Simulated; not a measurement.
Wavefunction ladder for C2H4FNOSi (`OC(F)=C=N[SiH3]`)

Cartesian coordinates in Å:
```
O 0.078 -0.251 2.662
C -0.758 -0.183 1.610
F -1.969 -0.743 1.795
C -0.423 0.288 0.432
N -0.125 0.789 -0.635
Si 0.680 0.048 -2.008
H -0.164 0.418 3.315
H 1.007 -1.383 -1.771
H 1.915 0.831 -2.241
H -0.241 0.186 -3.159
```

Charge 0, multiplicity 1. The structure was optimised at the PBE0-D4/def2-TZVP level. It is one conformer, not always the lowest. Frozen core, restricted reference, the Gaussian-basis code of the program. CBS rows extrapolate triple and quadruple zeta; past MP2 they add the triple-zeta difference.

| basis | HF (Eh) | MP2 corr. | CCSD corr. | (T) | CCSD(T) total |
| --- | --- | --- | --- | --- | --- |
| def2-TZVPP | -595.82456 | -1.10274 | -1.13072 | -0.04768 | -597.00296 |
| def2-QZVPP | -595.84718 | -1.18881 | – | – | – |
| CBS(def2) | -595.85030 | -1.25255 | -1.28052 | as TZ | -597.17850 |

Wall-clock times of runs on this molecule (10 atoms): PBE0-D4/def2-TZVPP single point, 2.4 s; CCSD(T)/def2-TZVPP single point, 3 min. They ran on 4 threads of Arm Neoverse V2. The hosts were shared, so the times are rough. The program was a development build.
